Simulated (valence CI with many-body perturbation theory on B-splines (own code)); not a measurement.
**E1 line list for Lr21+**

Calculated by valence CI with perturbative core correlation (CI+MBPT): four valence electrons over a frozen Dirac-Fock core [Xe] 4f14 5d10, a basis of 8 s, 8 p, 9 d, 9 f, 6 g, 3 h, 2 i functions for each j, with the one-electron correlation potential Σ1 (screened to all orders), the two-electron term Σ2, the three-electron term Σ3, Breit, model QED; selected single and double excitations, second order for the rest (own B-spline code, finite nucleus).

No measured spectrum was set against this ion. As an estimate, terms of the open shell hold to a few per cent of their energy, and close levels can change places; configurations with another count of f electrons can be misplaced by thousands of cm⁻¹. Core correlation moves these levels by up to 16000 cm⁻¹, and in measured spectra 5 to 20 % of such shifts remained as error; rates that hang on mixing are uncertain with them.

Lines 151 to 193 of 193 in falling wavelength, among levels below 26.566 eV, chosen from the strongest by gf and those to the six lowest levels. Wavelengths and rates use the calculated energies, so an error of 2000 cm⁻¹ moves a line at 611.1 Å by 1.2 % and its rate by three times that or more. Electric multipoles are in the length gauge, E1 and E2 with the static RPA response of the core. Weak lines are less certain than strong ones. Lines between different terms over intervals too small for the method are left out, as are lines whose strength nearly cancels. Where a level lies close to another of its J and parity, the split of strength between their lines is uncertain. The highest levels of a list are the least certain.

Levels are named by their leading jj configuration (3d3/2^4 stands for four electrons in 3d with j = 3/2), which in mixed levels can hold well under half, so a name can repeat and another be missing. Letters in brackets count levels of one name in rising energy.

```tsv
λ vac (Å)	Upper	Lower	A (s⁻¹)	S (a.u.)
611.1	(5f5/2 5f7/2^2 6s) J=4 [a]	(5f5/2 5f7/2 6s^2) J=5	3.91e+03	3.96e-06
608.4	(5f5/2 5f7/2^2 6s) J=4 [b]	(5f5/2 5f7/2 6s^2) J=3	7.04e+04	7.04e-05
607.6	(5f5/2 5f7/2^2 6s) J=4 [b]	(5f5/2 5f7/2 6s^2) J=4	1.07e+05	1.07e-04
603.4	(5f5/2^2 5f7/2 6s) J=3 [c]	(5f5/2^2 6s^2) J=2	4.86e+05	3.69e-04
599.5	(5f5/2 5f7/2^2 6s) J=5 [b]	(5f5/2 5f7/2 6s^2) J=4	1.16e+06	1.35e-03
598.9	(5f5/2 5f7/2^2 6s) J=4 [c]	(5f5/2 5f7/2 6s^2) J=3	9.92e+02	9.47e-07
598.2	(5f5/2 5f7/2^2 6s) J=4 [c]	(5f5/2 5f7/2 6s^2) J=4	3.65e+04	3.47e-05
595.5	(5f5/2^2 5f7/2 6s) J=4 [b]	(5f5/2^2 6s^2) J=4	4.33e+05	4.06e-04
594.3	(5f5/2 5f7/2^2 6s) J=6 [b]	(5f5/2 5f7/2 6s^2) J=5	4.32e+05	5.82e-04
591.3	(5f5/2^2 5f7/2 6s) J=2 [c]	(5f5/2^2 6s^2) J=2	1.18e+05	6.03e-05
587.5	(5f5/2^2 5f7/2 6s) J=1 [b]	(5f5/2^2 6s^2) J=2	5.21e+03	1.56e-06
585.7	(5f5/2 5f7/2^2 6s) J=3 [b]	(5f5/2 5f7/2 6s^2) J=3	1.99e+05	1.38e-04
585.0	(5f5/2 5f7/2^2 6s) J=3 [b]	(5f5/2 5f7/2 6s^2) J=4	4.33e+05	2.99e-04
583.4	(5f5/2 5f7/2^2 6s) J=4 [b]	(5f5/2 5f7/2 6s^2) J=5	8.71e+04	7.68e-05
582.8	(5f5/2^2 5f7/2 6s) J=4 [c]	(5f5/2^2 6s^2) J=4	1.32e+05	1.16e-04
580.4	(5f5/2 5f7/2^2 6s) J=5 [c]	(5f5/2 5f7/2 6s^2) J=4	8.87e+04	9.41e-05
578.3	(5f5/2^2 5f7/2 6s) J=3 [b]	(5f5/2^2 6s^2) J=4	4.00e+04	2.67e-05
575.9	(5f5/2 5f7/2^2 6s) J=5 [b]	(5f5/2 5f7/2 6s^2) J=5	1.30e+04	1.35e-05
574.7	(5f5/2 5f7/2^2 6s) J=4 [c]	(5f5/2 5f7/2 6s^2) J=5	5.87e+04	4.95e-05
572.0	(5f5/2 5f7/2^2 6s) J=2 [b]	(5f5/2 5f7/2 6s^2) J=3	1.00e+06	4.63e-04
569.9	(5f5/2^2 5f7/2 6s) J=3 [d]	(5f5/2^2 6s^2) J=2	8.91e+05	5.70e-04
566.4	(5f5/2 5f7/2^2 6s) J=6 [c]	(5f5/2 5f7/2 6s^2) J=5	3.17e+06	3.69e-03
564.3	(5f5/2^2 5f7/2 6s) J=3 [c]	(5f5/2^2 6s^2) J=4	1.14e+05	7.10e-05
560.6	(5f5/2^2 5f7/2 6s) J=1 [c]	(5f5/2^2 6s^2) J=2	6.66e+06	1.74e-03
558.8	(5f5/2^2 5f7/2 6s) J=2 [d]	(5f5/2^2 6s^2) J=2	3.99e+05	1.72e-04
558.3	(5f5/2 5f7/2^2 6s) J=5 [c]	(5f5/2 5f7/2 6s^2) J=5	1.31e+06	1.24e-03
556.8	(5f5/2^2 5f7/2 6s) J=5 [c]	(5f5/2^2 6s^2) J=4	6.46e+05	6.05e-04
534.9	(5f5/2^2 5f7/2 6s) J=3 [d]	(5f5/2^2 6s^2) J=4	2.38e+05	1.26e-04
530.9	(5f5/2^2 5f7/2 6s) J=5 [d]	(5f5/2^2 6s^2) J=4	7.51e+05	6.10e-04
527.8	(5f5/2 5f7/2^2 6s) J=3 [a]	(5f5/2^2 6s^2) J=2	9.82e+05	4.99e-04
526.1	(5f5/2 5f7/2^2 6s) J=2 [a]	(5f5/2^2 6s^2) J=2	6.98e+04	2.51e-05
517.2	(5f5/2 5f7/2^2 6s) J=5 [a]	(5f5/2^2 6s^2) J=4	1.72e+05	1.29e-04
515.8	(5f5/2^2 5f7/2 6s) J=4 [d]	(5f5/2^2 6s^2) J=4	2.39e+06	1.46e-03
513.0	(5f5/2 5f7/2^2 6s) J=1	(5f5/2^2 6s^2) J=2	1.27e+06	2.54e-04
510.9	(5f5/2 5f7/2^2 6s) J=4 [a]	(5f5/2^2 6s^2) J=4	1.12e+04	6.61e-06
504.1	(5f5/2 5f7/2^2 6s) J=3 [b]	(5f5/2^2 6s^2) J=2	1.62e+05	7.19e-05
497.6	(5f5/2 5f7/2^2 6s) J=3 [a]	(5f5/2^2 6s^2) J=4	7.85e+05	3.34e-04
494.0	(5f5/2 5f7/2^2 6s) J=2 [b]	(5f5/2^2 6s^2) J=2	8.38e+05	2.49e-04
491.5	(5f5/2 5f7/2^2 6s) J=4 [b]	(5f5/2^2 6s^2) J=4	4.20e+05	2.21e-04
486.1	(5f5/2 5f7/2^2 6s) J=5 [b]	(5f5/2^2 6s^2) J=4	3.87e+04	2.41e-05
485.3	(5f5/2 5f7/2^2 6s) J=4 [c]	(5f5/2^2 6s^2) J=4	2.21e+05	1.12e-04
476.5	(5f5/2 5f7/2^2 6s) J=3 [b]	(5f5/2^2 6s^2) J=4	5.39e+05	2.02e-04
473.5	(5f5/2 5f7/2^2 6s) J=5 [c]	(5f5/2^2 6s^2) J=4	1.09e+06	6.26e-04
```

Cost: the run behind this took 7.6 min (wall time) on one thread of Arm Neoverse V1. The host was shared, so the time is rough.
